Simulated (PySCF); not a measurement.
CHN, charge +1, doublet, at a GFN2-xTB geometry (a state made from the parent by changing its charge; the spin is typed, not shown lowest); CASSCF(5,7)/6-31G run with PySCF.

Starting point, a job that works:

PySCF was given this input:
```python
from pyscf import gto, scf, mcscf
import numpy

mol = gto.Mole()
mol.atom = '''
    C    -0.000000   -0.000000   -0.483127
    N     0.000000    0.000000    0.641659
    H    -0.000000   -0.000000   -1.592853
'''
mol.basis = '6-31g'
mol.charge = 1
mol.spin = 1
mol.verbose = 4
mol.build()

mf = scf.ROHF(mol)
mf.kernel()
mc = mcscf.CASSCF(mf, 7, 5)
mc.fix_spin_(ss=0.75)
mc.kernel()
occ = numpy.linalg.eigvalsh(mc.fcisolver.make_rdm1(mc.ci, mc.ncas, mc.nelecas))[::-1]
ss = mc.fcisolver.spin_square(mc.ci, mc.ncas, mc.nelecas)[0]
print('natural occupations', occ.round(4), ' <S^2>', round(ss, 4))
```

It converges to -92.45645 Eh.

Edit:
```diff
 mf.kernel()
-mc = mcscf.CASSCF(mf, 7, 5)
+mc = mcscf.CASSCF(mf, 7, 6)
 mc.fix_spin_(ss=0.75)
```

**Question.** What does the program do after this edit?

**Answer.** The active electrons leave an odd number for the core. The run stops with an error: `AssertionError`.

Edit:
```diff
 mf.kernel()
-mc = mcscf.CASSCF(mf, 7, 5)
+mc = mcscf.CASSCF(mf, 5, 7)
 mc.fix_spin_(ss=0.75)
```

**Question.** Predict the outcome of the edited job.

**Answer.** The numbers of orbitals and electrons are swapped; PySCF takes orbitals first. The run ends without an error, but with the wrong result: -92.39970 Eh against -92.45645 Eh for the correct input (35.61 kcal/mol).
